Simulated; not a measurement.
Computed with an electronic-structure code on PBE0-D4/def2-TZVP structures; ΔE is electronic, products minus reactants. CCSD(T)/CBS is the MP2 limit (def2-TZVPP, def2-QZVPP) plus CCSD(T) − MP2 in def2-TZVPP, frozen cores. This one scheme is used for every species. Functionals use def2-TZVPP. One conformer a species, not always the lowest.

`C=N[SiH2]Cl` + `C=CN[SiH2]Cl` → `C=CN([SiH2]Cl)[SiH2]Cl` + `C=N`  (ligand exchange at the Si–N bond)

```csv
level,ΔE (kJ/mol)
r2SCAN,4.2
CAM-B3LYP,9.0
RPA@PBE/def2-TZVPP,-13.7
CCSD(T)/def2-TZVPP,-10.7
```

**Question.** What does CCSD(T)/CBS give? (Best estimate.)

**Answer.** The program gave: -8.7 kJ/mol. The listed levels differ from it by 12.9, 17.7, -5.0, -2.0 kJ/mol.

Largest T1 diagnostic among the species: 0.012.

At CCSD(T), def2-SVP lies −4.0 kJ/mol from the extrapolated value and def2-TZVPP −2.0 kJ/mol. Leaving LDA and LC-ωPBE aside and taking each functional with its dispersion term where it has one, the values, not all of them listed here, spread over 8.1 kJ/mol, from ωB97M-V to B2PLYP. LDA lies −5.9 kJ/mol from PBE without D4. The D4 term adds −14.4 kJ/mol with B3LYP and −8.4 kJ/mol with PBE0; it sums over pairs of atoms, weighted by their polarisabilities, and B3LYP, whose exchange is more repulsive, gets the larger term.

B3LYP here is the variant with VWN-RPA as its local correlation; programs differ in this.

CCSD(T)/CBS has its own doubt, a few kJ/mol and more with outer-core shells, so smaller differences from it don't rank the levels.

Wall-clock times of runs on species here (5 to 14 atoms): CCSD(T)/def2-SVP single point (4 runs), 0.6 to 4.7 s each on 2 to 4 threads, plus one NVIDIA H100 GPU for one of the runs; PBE0-D4/def2-TZVP vibrational analysis (4 runs), 11 s to 2 min each on 2 to 4 threads, plus one NVIDIA H100 GPU for one of the runs. The processor was Arm Neoverse V1 (where recorded). Some hosts and some GPUs were shared, so the times are rough. The program was a development build.
